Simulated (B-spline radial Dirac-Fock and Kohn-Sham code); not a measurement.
## EELS cross sections of the Bk N6 (4f5/2) edge

System: the Bk atom, [Rn] 5f9 7s2. These are calculated numbers from a radial B-spline solver; the model is the first Born approximation with generalised oscillator strengths from a Dirac-Hartree-Slater potential (longitudinal and transverse terms; continuum final states only, so no white lines or fine structure). The edge is taken at 511.0 eV (tabulated value).

Generalised oscillator strength df/dE of the whole subshell in 10⁻³ per eV, against momentum transfer:

```tsv
q (1/a₀)	15 eV above	30 eV above	40 eV above	80 eV above
0.0400	0.456	0.532	0.762	5.05
0.0695	0.457	0.533	0.762	5.05
0.121	0.458	0.534	0.764	5.04
0.210	0.463	0.539	0.768	5.03
0.365	0.476	0.555	0.781	5.00
0.634	0.516	0.601	0.819	4.92
1.10	0.626	0.730	0.926	4.68
1.91	0.878	1.03	1.18	4.07
3.33	1.16	1.42	1.51	2.92
5.78	0.810	1.03	1.09	1.41
10.0	0.198	0.230	0.240	0.287
17.5	0.0313	0.0355	0.0367	0.0421
30.3	0.00238	0.00286	0.00298	0.00328
```

As q goes to zero the values tend to the optical oscillator strength. At 80 eV above the edge the largest value on this grid is at q = 0.0400 per a₀; a free electron at rest would take up the loss of 591 eV at q = 6.59 per a₀, where the Bethe ridge forms once the loss is well above the edge energy.
